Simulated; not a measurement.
Values are calculated unless marked as measured or tabulated.
All-electron atom: Cf III in [Rn] 5f10 (the NIST ground configuration). Level of theory: scalar-relativistic Kohn-Sham, SCAN, spin-polarised, spherical densities, finite nucleus; open shells are filled with parallel spins first (spin-orbit coupling, left out, can overturn this in heavy ions); meta-GGA in the generalised Kohn-Sham scheme; Fermi nuclear charge, rms radius 5.84 fm (estimated from 0.836 A^(1/3) + 0.57 fm) (a radial shooting solver on a logarithmic mesh with Libxc functionals).

Radial electron density D(r) = 4 pi r^2 rho(r):

r (bohr),D(r) (e/bohr),spin D(r)
0.0005115,13.20,-0.0000710
0.0005908,15.96,-0.0000855
0.0006878,19.42,-0.000104
0.0007943,23.32,-0.000124
0.0009173,27.89,-0.000147
0.001068,33.53,-0.000176
0.001233,39.73,-0.000207
0.001424,46.82,-0.000241
0.001658,55.30,-0.000282
0.001915,64.28,-0.000324
0.002211,74.10,-0.000368
0.002575,85.23,-0.000417
0.002973,96.24,-0.000463
0.003461,108.0,-0.000510
0.003998,118.6,-0.000552
0.004617,128.3,-0.000590
0.005375,136.6,-0.000627
0.006207,142.1,-0.000665
0.007168,144.6,-0.000714
0.008345,144.0,-0.000797
0.009638,140.5,-0.000932
0.01113,135.1,-0.00116
0.01296,129.3,-0.00153
0.01496,126.1,-0.00204
0.01728,127.3,-0.00270
0.02012,135.3,-0.00351
0.02324,149.3,-0.00425
0.02683,167.1,-0.00473
0.03124,185.1,-0.00463
0.03608,195.3,-0.00364
0.04167,194.8,-0.00144
0.04851,182.9,0.00275
0.05602,167.0,0.00986
0.06521,156.1,0.0243
0.07531,158.9,0.0520
0.08698,173.5,0.106
0.1013,189.1,0.208
0.1169,189.0,0.363
0.1351,169.2,0.570
0.1572,139.2,0.818
0.1816,122.3,1.01
0.2097,125.6,1.09
0.2441,139.1,0.955
0.2819,139.8,0.629
0.3256,118.7,0.226
0.3791,84.60,-0.0206
0.4378,59.94,0.162
0.5056,49.98,0.876
0.5886,48.48,2.07
0.6797,45.88,3.24
0.785,38.64,4.00
0.9139,29.35,4.06
1.055,22.33,3.58
1.229,17.10,2.83
1.419,13.16,2.03
1.639,9.489,1.30
1.908,5.985,0.734
2.203,3.382,0.380
2.544,1.641,0.171
2.962,0.6391,0.0644
3.421,0.2197,0.0223
3.951,0.06366,0.00657
4.599,0.01436,0.00143
5.312,0.002967,0.000236

D(r) has 4 maxima, at r = 0.00752, 0.0385, 0.109, 0.264 bohr, and minima at 0.0156, 0.0679, 0.191 bohr, inside which lie 1.82, 10.71, 30.30 electrons.

The run behind this took 0.55 s (wall time) on one thread (processor not recorded).
